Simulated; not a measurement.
`C[Se]B(F)F` + H₂S → `FB(F)S` + `C[SeH]` at 298.15 K and 1 bar (ligand exchange at a B–Se bond).

Program: an electronic-structure code. Geometries: PBE0-D4/def2-TZVP. ΔE: electronic, gas phase. CCSD(T)/CBS is the MP2 limit (def2-TZVPP, def2-QZVPP) plus CCSD(T) − MP2 in def2-TZVPP, frozen cores. This one scheme is used for every species. For Se outer-core shells are correlated without core-valence functions, which leaves a few kJ/mol of doubt a bond. Scalar relativity is left out up to krypton. One conformer a species, not always the lowest.

```json
{"species": "`C[Se]B(F)F`", "CCSD(T)/CBS energy (Eh)": "-2665.08866", "H − E (kJ/mol)": "144.8", "S (J/(mol·K))": "345.9"}
{"species": "H₂S", "CCSD(T)/CBS energy (Eh)": "-398.97279", "H − E (kJ/mol)": "49.9", "S (J/(mol·K))": "205.7"}
{"species": "`FB(F)S`", "CCSD(T)/CBS energy (Eh)": "-622.90532", "H − E (kJ/mol)": "65.1", "S (J/(mol·K))": "288.1"}
{"species": "`C[SeH]`", "CCSD(T)/CBS energy (Eh)": "-2441.15625", "H − E (kJ/mol)": "129.5", "S (J/(mol·K))": "267.5"}
```

H − E and S are ideal-gas, rigid-rotor, harmonic terms from PBE0-D4/def2-TZVP, for one conformer and one mirror image of each species. 1 Eh = 2625.50 kJ/mol, R = 8.31446 J/(mol·K).

Task: By hand: ΔE, ΔH, ΔS and ΔG.

Result: ΔE = (-622.90532) + (-2441.15625) − (-2665.08866) − (-398.97279) = -0.00012 Eh = -0.3 kJ/mol. Δ(H − E) = 65.1 + 129.5 − 144.8 − 49.9 = -0.1, so ΔH = -0.4 kJ/mol. ΔS = 288.1 + 267.5 − 345.9 − 205.7 = 4.0 J/(mol·K). ΔG = -0.4 − 298.15 × (4.0)/1000 = -1.6 kJ/mol.

Task: By hand: the equilibrium constant, and the temperature at which ΔG would vanish if ΔH and ΔS stayed fixed.

Result: log₁₀ K = −ΔG/(RT ln 10) = 0.3. ΔH and −TΔS have one sign here, so there is no such temperature.

TΔS isn't small against ΔH here. The sign of ΔG lies within the doubt. A doubt of 5 kJ/mol in ΔE shifts log₁₀ K by 0.9 here. Other conformers and mirror images would add mixing entropy, several J/(mol·K) or more a flexible species. These are equilibria of isolated gas molecules and say nothing of rates. Largest T1 diagnostic: 0.013 (customary marks: 0.02 for closed shells, 0.045 for open ones).

ΔS is within the doubt of such terms, so its sign, and with it that verdict, could turn.

Wall times of runs on species here (3 to 8 atoms): PBE0-D4/def2-TZVPP single point (4 runs), 0.25 to 2.3 s each on 2 to 4 threads; PBE0-D4/def2-TZVP relaxation (4 runs), 0.6 to 24 s each on 2 to 4 threads; CCSD(T)/def2-TZVPP single point (4 runs), 0.3 s to 2.2 min each on 2 to 4 threads, plus one NVIDIA H100 GPU for one of the runs; PBE0-D4/def2-TZVP vibrational analysis (4 runs), 2.9 s to 1.8 min each on 2 to 4 threads. They ran on AMD EPYC 7R13 or Arm Neoverse V1 (where recorded). Some hosts and some GPUs were shared, and the program was a development build.
